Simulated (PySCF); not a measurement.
## Cost of excited-state runs on `C#CCN([SiH3])[SiH2]Cl`, C3H8ClNSi2

Molfile (atoms numbered from 1):
```
C3H8ClNSi2
     RDKit          3D

 15 14  0  0  0  0  0  0  0  0999 V2000
    2.5542   -0.3765    0.9524 C   0  0  0  0  0  0  0  0  0  0  0  0
    1.8487   -0.2159   -0.0011 C   0  0  0  0  0  0  0  0  0  0  0  0
    0.9291   -0.0101   -1.1032 C   0  0  0  0  0  0  0  0  0  0  0  0
   -0.4565    0.0961   -0.6607 N   0  0  0  0  0  0  0  0  0  0  0  0
   -1.2893   -1.4251   -0.4395 Si  0  0  0  0  0  4  0  0  0  0  0  0
   -0.8904    1.6212    0.0292 Si  0  0  0  0  0  4  0  0  0  0  0  0
   -2.8851    1.7905    0.0330 Cl  0  0  0  0  0  0  0  0  0  0  0  0
    3.1991   -0.5206    1.7675 H   0  0  0  0  0  0  0  0  0  0  0  0
    1.2143    0.9072   -1.6298 H   0  0  0  0  0  0  0  0  0  0  0  0
    1.0206   -0.8477   -1.8022 H   0  0  0  0  0  0  0  0  0  0  0  0
   -2.7079   -1.1281   -0.3225 H   0  0  0  0  0  0  0  0  0  0  0  0
   -0.7826   -2.1250    0.7456 H   0  0  0  0  0  0  0  0  0  0  0  0
   -0.9884   -2.1951   -1.6498 H   0  0  0  0  0  0  0  0  0  0  0  0
   -0.3430    2.6509   -0.8531 H   0  0  0  0  0  0  0  0  0  0  0  0
   -0.4272    1.7862    1.4068 H   0  0  0  0  0  0  0  0  0  0  0  0
  1  2  3  0
  2  3  1  0
  3  4  1  0
  4  5  1  0
  4  6  1  0
  6  7  1  0
  1  8  1  0
  3  9  1  0
  3 10  1  0
  5 11  1  0
  5 12  1  0
  5 13  1  0
  6 14  1  0
  6 15  1  0
M  END
```

PySCF with density fitting, on 1 thread of an Arm Neoverse N1, shared host. Command: `OMP_NUM_THREADS=1 python excited_run.py task.json out`

(1) How long does this run take, and how much memory?
- magnetisability and related constants, KT3/pcSseg-1; isotopologues

## Answers

(1) 
```tsv
run	level	basis functions	wall time	peak memory (GiB)
magnetisability and related constants	KT3/pcSseg-1	180	60 s	0.68
```
Times from a shared host are rough.
